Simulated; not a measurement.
Start from `C=NB[SeH]` and change one atom or group to get `C=N[BH][AlH][NH2]`.

PBE0-D4/def2-TZVP geometries, multiplicity 1. Each molecule was computed in one conformer, which needn't be the lowest.

Scalar relativity is left out up to krypton.

```tsv
property	`C=NB[SeH]`
size of the dipole moment (PBE/def2-TZVPP) / D	1.99
size of the dipole moment (ωB97M-V/def2-TZVPP) / D	2.31
zero-point energy (PBE0-D4/def2-TZVP) / kJ/mol	136.2
LUMO energy (B3LYP/def2-TZVPP) / eV	-1.53
LUMO energy (PBE/def2-TZVPP) / eV	-2.34
size of the dipole moment (B3LYP/def2-TZVPP) / D	2.14
```

What does the change do to each property? (An estimate is asked.)

Computed: 
```json
{"property": "size of the dipole moment (PBE/def2-TZVPP) / D", "`C=N[BH][AlH][NH2]`": "2.56", "shift": "0.57"}
{"property": "size of the dipole moment (ωB97M-V/def2-TZVPP) / D", "`C=N[BH][AlH][NH2]`": "2.73", "shift": "0.42"}
{"property": "zero-point energy (PBE0-D4/def2-TZVP) / kJ/mol", "`C=N[BH][AlH][NH2]`": "200.3", "shift": "64.1"}
{"property": "LUMO energy (B3LYP/def2-TZVPP) / eV", "`C=N[BH][AlH][NH2]`": "-1.39", "shift": "0.14"}
{"property": "LUMO energy (PBE/def2-TZVPP) / eV", "`C=N[BH][AlH][NH2]`": "-2.01", "shift": "0.33"}
{"property": "size of the dipole moment (B3LYP/def2-TZVPP) / D", "`C=N[BH][AlH][NH2]`": "2.57", "shift": "0.43"}
```

With PBE0 the HOMO falls by 0.17 eV and the LUMO rises by 0.08 eV, so the gap widens by about 0.25 eV. PBE moves the HOMO by -0.26 eV and ωB97M-V by -0.06 eV. The zero-point energy changes by 64.1 kJ/mol with +9 modes. Dipoles are sizes alone; their direction can turn.

B3LYP here is the variant with VWN-RPA as its local correlation; programs differ in this.

Spin–orbit coupling is left out; it splits and shifts lone-pair levels of the heavy atoms by tenths of an eV.

Positive LUMOs are unbound, so they and the gaps depend on the basis.

Wall-clock times of runs on species here (8 to 11 atoms): PBE0-D4/def2-TZVPP single point (2 runs), 2.2 to 5.5 s each; B97M-V/def2-TZVPP single point (2 runs), 7 to 13 s each; wB97M-V/def2-TZVPP single point (2 runs), 8.5 to 17 s each; PBE0-D4/def2-TZVP relaxation (2 runs), 45 to 57 s each; PBE0-D4/def2-TZVP vibrational analysis (2 runs), 1.9 to 2.5 min each. They ran on 2 to 4 threads of Arm Neoverse V1 (where recorded). Some hosts were shared with other jobs. The program was a development build.
